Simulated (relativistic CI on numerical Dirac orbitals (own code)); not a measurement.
## One change at a time: U⁷⁺

Base calculation: Dirac-Coulomb-Breit CI, separate exchange-only KLI orbitals for each configuration, a model potential for QED, unscaled Slater integrals.

Configuration list (outside the closed core [Xe] 4f14 5d10): 6s2.6p5, 6s2.6p4.5f, 6s.6p6, 6s2.6p4.6d, 6s2.6p3.5f.6d, 6s2.6p4.6f, 6s.6p5.6d, 6s2.6p4.7s, 6s2.6p3.5f.7s, 6s.6p5.5f, 6s.6p4.5f2, 6s2.6p4.6g, 6s2.6p4.7p. Double excitations out of closed p, d and f shells are left out; levels of such configurations are missing from the list, as are those of other unlisted configurations, and high levels can miss mixing partners.

The lowest level and the first level of each name with at least 55 % of one term (blank where a level has no safe partner in the second run):

```tsv
Level	Base (cm⁻¹)	Shift (cm⁻¹)
6s2.6p5 2P°_3/2	0.0	0.0
6s2.6p4.5f 4F°_7/2	86239.4	+1245.0
6s2.6p4.5f 2G°_9/2	95522.4	+1220.3
6s2.6p4.5f 4G°_11/2	97579.1	+1155.5
6s2.6p4.5f 4F°_3/2	170560.5	+650.0
6s2.6p4.5f 2H°_9/2	187769.1	+673.1
6s2.6p4.5f 2P°_1/2	192056.0	+607.3
6s2.6p4.5f 2D°_5/2	193040.6	+567.1
6s2.6p4.5f 2H°_11/2	195008.1	+528.8
6s2.6p4.6d 4F_9/2	223072.6	+372.1
6s2.6p4.6d 4D_1/2	291974.7	+901.8
6s2.6p4.7s 4P_5/2	297883.6	+900.6
```

At this charge configurations can still be misplaced by up to about 7 % of their energy. Levels and lines within the n = 5 or 6 shells can be off by up to 10 % or somewhat more, and those that change n by about 2 %, since core polarisation is missing. Levels that differ in their count of f electrons can be misplaced by several ten thousand cm⁻¹, since the correlation energy of f electrons is missing or only estimated; rates across such gaps can be off by orders of magnitude.

One thing was changed in a second run, which moved the levels as shown. Which?
A. QED terms removed
B. configuration mixing switched off
C. Breit term removed
D. P86 correlation estimate
E. one mean potential for all configurations

E. One mean potential for all configurations. One potential for all configurations removes the relaxation of the orbitals, which moves whole configurations and changes the integrals a little.

LS names give the leading component of a level, which can be under half, so a name can repeat, a term be missing and a line seem to break the LS rules.

Timing: of two timed runs behind this, the shorter took 0.77 s of wall time and the longer 2.2 s, on one thread of AMD EPYC 7R43 (Zen 3). The hosts were shared with other jobs.
